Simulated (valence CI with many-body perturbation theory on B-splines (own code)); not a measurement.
From CI to CI+MBPT in Ds⁷⁸⁺

Computed by relativistic CI+MBPT: four valence electrons over a frozen Dirac-Fock core [Ar] 3d10, radial functions for each j: 11 s, 11 p, 9 d, 7 f, 5 g, 2 h, 1 i, with the one-electron correlation potential Σ1, the two-electron term Σ2, the three-electron term Σ3, Breit, model QED; selected CI, second order for the rest (own B-spline code, finite nucleus).

The last digits are not significant, and no measured levels were compared; by estimate large intervals hold to a few tenths of a per cent, small ones and those within an open d or f shell to about a per cent.

Each rung adds one term. CI alone is the Dirac-Coulomb CI over the frozen core; QED comes last and gives the full result, which names the levels. Energies are above (4s^2 4p1/2^2) J=0 on the same rung, in Ry.

Levels are named by their leading jj configuration (3d3/2^4 stands for four electrons in 3d with j = 3/2), which in mixed levels can hold well under half, so a name can repeat and another be missing. Letters in brackets count levels of one name in rising energy.

```
                     Level  CI alone    + Σ1    + Σ2    + Σ3  + Breit    Full
    (4s^2 4p1/2 4p3/2) J=1     63.05   63.11   63.16   63.16    62.47   62.47
    (4s^2 4p1/2 4p3/2) J=2     63.57   63.63   63.67   63.67    62.97   62.97
    (4s 4p1/2^2 4p3/2) J=2     78.11   78.16   78.20   78.20    77.93   77.52
    (4s 4p1/2^2 4p3/2) J=1     79.92   79.96   79.95   79.95    79.67   79.27
    (4s^2 4p1/2 4d3/2) J=2     84.35   84.38   84.41   84.41    83.69   83.55
    (4s^2 4p1/2 4d3/2) J=1     86.99   87.01   86.94   86.94    86.24   86.09
    (4s^2 4p1/2 4d5/2) J=2     97.29   97.34   97.31   97.32    96.44   96.32
    (4s^2 4p1/2 4d5/2) J=3     97.49   97.54   97.52   97.52    96.62   96.50
    (4s 4p1/2^2 4d3/2) J=1     99.55   99.56   99.58   99.58    99.31   98.76
    (4s 4p1/2^2 4d3/2) J=2    100.13  100.13  100.14  100.15    99.86   99.31
    (4s 4p1/2^2 4d5/2) J=3    112.19  112.22  112.19  112.20   111.72  111.20
    (4s 4p1/2^2 4d5/2) J=2    113.23  113.26  113.22  113.22   112.76  112.24
    (4s^2 4p1/2 4f5/2) J=3    119.57  119.61  119.59  119.58   118.60  118.46
    (4s^2 4p1/2 4f5/2) J=2    120.42  120.46  120.44  120.42   119.47  119.32
    (4s^2 4p1/2 4f7/2) J=3    123.87  123.92  123.89  123.88   122.82  122.68
    (4s^2 4p1/2 4f7/2) J=4    123.95  124.00  123.99  123.98   122.87  122.74
        (4s^2 4p3/2^2) J=2    127.09  127.22  127.30  127.30   125.93  125.93
        (4s^2 4p3/2^2) J=0    128.21  128.34  128.41  128.41   127.06  127.06
    (4s 4p1/2^2 4f5/2) J=2    134.82  134.84  134.80  134.80   134.27  133.71
    (4s 4p1/2^2 4f5/2) J=3    135.06  135.08  135.05  135.04   134.49  133.94
    (4s 4p1/2^2 4f7/2) J=4    138.90  138.94  138.91  138.90   138.23  137.69
    (4s 4p1/2^2 4f7/2) J=3    139.40  139.44  139.41  139.40   138.75  138.20
(4s 4p1/2 4p3/2^2) J=2 [a]    140.40  140.51  140.62  140.62   139.67  139.26
    (4s 4p1/2 4p3/2^2) J=3    141.72  141.82  141.90  141.91   140.92  140.51
    (4s 4p1/2 4p3/2^2) J=0    142.28  142.38  142.47  142.47   141.52  141.12
(4s 4p1/2 4p3/2^2) J=1 [a]    143.46  143.56  143.60  143.60   142.63  142.23
(4s 4p1/2 4p3/2^2) J=2 [b]    143.56  143.66  143.69  143.69   142.70  142.31
(4s 4p1/2 4p3/2^2) J=1 [b]    143.77  143.87  143.88  143.88   142.93  142.52
    (4s^2 4p3/2 4d3/2) J=2    149.63  149.72  149.70  149.70   148.33  148.17
    (4s^2 4p3/2 4d3/2) J=3    149.77  149.86  149.87  149.87   148.46  148.32
    (4s^2 4p3/2 4d3/2) J=0    149.84  149.94  149.93  149.93   148.57  148.42
```

Task: How does the ionisation energy move along the ladder, and which term matters most?

Result: CI alone 7251.5, + Σ1 7254.2, + Σ2 7255.3, + Σ3 7255.1, + Breit 7238.8, + QED 7237.3 eV. The largest step is Breit, -16.2 eV. NIST lists 7230 ± 120 eV (theoretical).

The calculation behind this needed 3 min (wall time) on one thread of Arm Neoverse V2. The host was shared, so the time is rough.
